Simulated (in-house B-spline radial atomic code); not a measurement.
# Ionising neutral livermorium with different functionals

Computed with a B-spline radial code for spherical atoms: scalar-relativistic (spin-free X2C) Hamiltonian, Fermi nucleus of rms radius 6.12259 fm, spin-polarised at highest spin, spherical fractional occupations for the functionals, and exact exchange of hybrids averaged over the configuration. The ionisation energy is the difference of two self-consistent energies, [Rn] 5f14 6d10 7s2 7p4 → [Rn] 5f14 6d10 7s2 7p3, without Breit or QED terms; ε is the level of the shell that loses the electron (its least bound occupied spin orbital). There is no spin-orbit coupling in this Hamiltonian.

```csv
method,rung,ΔSCF (eV),-ε(7p) (eV)
PBE0,global hybrid,7.69,5.47
B3LYP,global hybrid,8.00,5.48
TPSSh,global hybrid,7.65,4.88
BHandHLYP,global hybrid,7.80,6.34
r2SCAN0,global hybrid,7.42,5.35
B97-1,global hybrid,8.06,5.41
HSE06,range-separated hybrid,7.75,5.14
wB97X,range-separated hybrid,8.32,7.92
CAM-B3LYP,range-separated hybrid,8.01,6.83
LC-wPBE,range-separated hybrid,7.62,7.77
```

Among the functionals, which spreads more, the ΔSCF values or the orbital energies?

The orbital energies: ΔSCF values span about 0.91 eV and the orbital energies 3.04 eV.

Time and hardware: 10 timed runs behind this took 1.3 to 12 s of wall time each (median 1.8 s), on one thread (processor not recorded).
